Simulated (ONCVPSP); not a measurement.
## Pseudopotential generation for Si: ONCV, PBE, scalar-relativistic.

The input file (ONCVPSP 4.0.1):

```
# ATOM AND REFERENCE CONFIGURATION
# atsym  z   nc   nv     iexc    psfile
  Si 14.00    3    2        4      upf
#
#   n    l    f
    1    0    2.00
    2    0    2.00
    2    1    6.00
    3    0    2.00
    3    1    2.00
#
# PSEUDOPOTENTIAL AND OPTIMIZATION
# lmax
    2
#
#   l,   rc,      ep,       ncon, nbas, qcut
    0    1.75    0.00    5    9    3.80
    1    0.70    0.00    5    8    9.60
    2    1.80    0.11    3    8    4.90
#
# LOCAL POTENTIAL
# lloc, lpopt,  rc(5),   dvloc0
    4    5    0.70    0.00
#
# VANDERBILT-KLEINMAN-BYLANDER PROJECTORs
# l, nproj, debl
    0    2    0.30
    1    2    2.70
    2    3    1.90
#
# MODEL CORE CHARGE
# icmod, fcfact, rcfact
    2    0.60    0.80
#
# LOG DERIVATIVE ANALYSIS
# epsh1, epsh2, depsh
   -2.00    5.00    0.02
#
# OUTPUT GRID
# rlmax, drl
    6.00    0.01
#
# TEST CONFIGURATIONS
# ncnf
    4
# nvcnf
#   n    l    f
    2
    3    0    2.00
    3    1    1.00
#
    2
    3    0    2.00
    3    1    0.00
#
    2
    3    0    1.00
    3    1    0.00
#
    2
    3    0    1.00
    3    1    2.00
#
```

Command:

```bash
oncvpsp.x < Si.dat > Si.out
```

The program printed (shortened: citation, most of the input echo, consistency checks and plot data are left out):

```
[... start of the log left out ...]
    Energy error per electron        Cutoff
         Ha          eV             Ha
         0.01000     0.27211        4.89
         0.00100     0.02721        7.69
         0.00010     0.00272       29.27
         0.00001     0.00027       61.87

Calculating optimized projector #   2

 for l=   0

    Fraction of norm inside rc  0.120720
    Optimizing pswf for qcut=   3.79 a_B^-1,  ecut=   7.18 Ha
    Residual kinetic energy error=  1.23D-03 Ha

    Energy error per electron        Cutoff
         Ha          eV             Ha
         0.01000     0.27211        4.53
         0.00100     0.02721        7.61
         0.00010     0.00272       50.98
         0.00001     0.00027       91.64

   Wellstate for l =  1  n =  4
     eigenvalue =   2.5500
     asymptotic potential =   3.0500
     half-point radius =  2.2377

Calculating optimized projector #   1

 for l=   1

    Fraction of norm inside rc  0.022531
    Optimizing pswf for qcut=   9.59 a_B^-1,  ecut=  45.94 Ha
    Residual kinetic energy error=  1.68D+01 Ha
 ERROR pspot:  first pseudo wave function has node,          program will stop
 ERROR pspot: try changing psp parameters for this l
```

The run stopped because the optimised pseudo-wave of the first projector has a node, so the radial equation cannot be inverted for a potential.

The run took about 2.5 s on one core of a shared server CPU.
